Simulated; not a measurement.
The same ligand exchange along the group B, Al, In.

Calculated with an electronic-structure code (gas phase, PBE0-D4/def2-TZVP geometries, no zero-point term in ΔE). CCSD(T)/CBS is the MP2 limit (def2-TZVPP, def2-QZVPP) plus CCSD(T) − MP2 in def2-TZVPP, frozen cores. This one scheme is used for every species. DFT in def2-TZVPP. Elements past krypton have def2 core potentials. For Br, In outer-core shells are correlated without core-valence functions, which leaves a few kJ/mol of doubt a bond. Scalar relativity is left out up to krypton. One conformer a species, not always the lowest.

| reaction | RPA@PBE/def2-TZVPP (eV) | MP2/CBS(def2) (eV) |
| --- | --- | --- |
| `CB(N)Br` + H–F → `NB(F)Br` + CH₄ | -1.28 | -1.19 |
| `[CH3][Al]([NH2])[Br]` + H–F → `[NH2][Al]([F])[Br]` + CH₄ | -1.85 | -1.86 |
| `[CH3][In]([NH2])[Br]` + H–F → `[NH2][In]([F])[Br]` + CH₄ | -0.65 | -0.59 |

**Question.** Give the CCSD(T)/CBS values in the same order. (Best estimate.)

**Answer.** The calculation gave: -1.23, -1.85, -0.65 eV.

Largest T1 diagnostic: 0.013, for `[NH2][In]([F])[Br]`.

Wall times of runs on species here: PBE0-D4/def2-TZVP vibrational analysis (8 runs), 1.2 to 84 s each. They ran on 2 to 4 threads of various AMD EPYC, Arm Neoverse and Intel Xeon processors (where recorded). Some shared hosts; development build.
